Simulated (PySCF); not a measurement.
C2H3F3Si2, SMILES F[Si](F)(F)C#C[SiH3]. Atoms are numbered in the order given.

```xyz
10

Si     0.0000     0.0000     3.4729
C      0.0000     0.0000     1.6271
C      0.0000     0.0000     0.4046
Si     0.0000     0.0000    -1.3940
F     -0.9626     1.1371    -1.9678
F     -0.5034    -1.4022    -1.9678
F      1.4661     0.2651    -1.9678
H      0.9599    -1.0360     3.9452
H      0.4172     1.3493     3.9452
H     -1.3771    -0.3133     3.9452
```
Charge 0, spin multiplicity 1.

Geometry optimised at PBE0-D3(BJ)/def2-SVP. The structure was generated by enumeration, and PubChem lists no compound with its InChIKey, so it may never have been made.

Calculation: PBE/def2-TZVP run with PySCF.

Atomic charges (e):

```csv
atom,IAO,meta-Löwdin
Si1,?,0.45
C2,?,-0.19
C3,-0.38,-0.32
Si4,?,1.61
F5,-0.50,-0.46
F6,-0.50,-0.46
F7,-0.50,-0.46
H8,-0.09,-0.06
H9,-0.09,-0.06
H10,-0.09,-0.06
```

Problem. What belongs in the gaps? (The exact figures need the calculation; the answer reports its results.)

Solution. 
- Si1, IAO: 0.59
- C2, IAO: -0.24
- Si4, IAO: 1.78

Computed Mayer and Wiberg (Löwdin basis) orders of the bonds:
| bond | Mayer | Wiberg |
|---|---|---|
| Si1–C2 | 1.00 | 1.21 |
| C2–C3 | 2.49 | 2.80 |
| C3–Si4 | 1.07 | 1.13 |
| Si4–F5 | 1.19 | 1.75 |
| Si4–F6 | 1.19 | 1.75 |
| Si4–F7 | 1.19 | 1.75 |
| Si1–H8 | 0.93 | 0.94 |
| Si1–H9 | 0.93 | 0.94 |
| Si1–H10 | 0.93 | 0.94 |
